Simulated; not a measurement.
All-electron atom: Hf in [Xe] 4f14 5d2 6s2 (the NIST ground configuration). All-electron calculation, scalar-relativistic Kohn-Sham, SOGGA, spin-polarised, spherical densities, point nucleus; open shells are filled with parallel spins first (spin-orbit coupling, left out, can overturn this in heavy ions). Program: a radial shooting solver on a logarithmic mesh with Libxc functionals.

X-ray form factor f0, the Fourier transform of the density (f0(0) = 72):

| sin(theta)/lambda (1/angstrom) | f0 (electrons) |
|---|---|
| 0.05 | 70.753 |
| 0.1 | 67.789 |
| 0.15 | 64.297 |
| 0.2 | 60.786 |
| 0.25 | 57.333 |
| 0.3 | 53.955 |
| 0.4 | 47.621 |
| 0.5 | 42.106 |
| 0.6 | 37.418 |
| 0.8 | 29.969 |
| 1 | 24.482 |
| 1.25 | 19.842 |
| 1.5 | 16.958 |
| 2 | 13.418 |

Run time: the run behind this took 0.49 s on one thread (processor not recorded).
